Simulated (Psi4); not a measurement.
C$_{2}$H$_{9}$NOSi, singlet, geometry from GFN2-xTB.

Here is a job for Psi4.
```
memory 2 GB

molecule {
0 1
  Si    0.71085937   -0.76582933    0.22522637
  O     1.83380570    0.17822675    0.92410123
  N    -0.55579021    0.22536275   -0.39331145
  C    -1.05492714    1.35508432    0.35235636
  C    -1.54517674   -0.30556602   -1.29479352
  H     0.39893850   -1.64950956    1.34746655
  H     1.22152168   -1.47080672   -0.95078039
  H     2.22725548    0.89849060    0.43843605
  H    -1.94579888    1.09460067    0.93735808
  H    -1.32548523    2.16446712   -0.33372129
  H    -0.28850066    1.71253487    1.03495224
  H    -1.87911548    0.47663195   -1.98318814
  H    -2.42470998   -0.68431949   -0.75871679
  H    -1.11542742   -1.12094194   -1.86998232
}

set basis def2-sv(p)

energy('pbe0')
print_variables()
```

Task: Estimate the dipole moment that Psi4 with PBE0/def2-SV(P) returns for this input.

Result: 1.76 D

Task: Estimate the number of basis functions that PBE0/def2-SV(P) returns for this input.

Result: 92

Task: What total energy does PBE0/def2-SV(P) give?

Result: -500.4975 Eh

Task: Predict the nuclear repulsion energy from PBE0/def2-SV(P).

Result: 254.9142 Eh

Task: Roughly what does it cost on one core?

Result: around 19 core-seconds (rough).
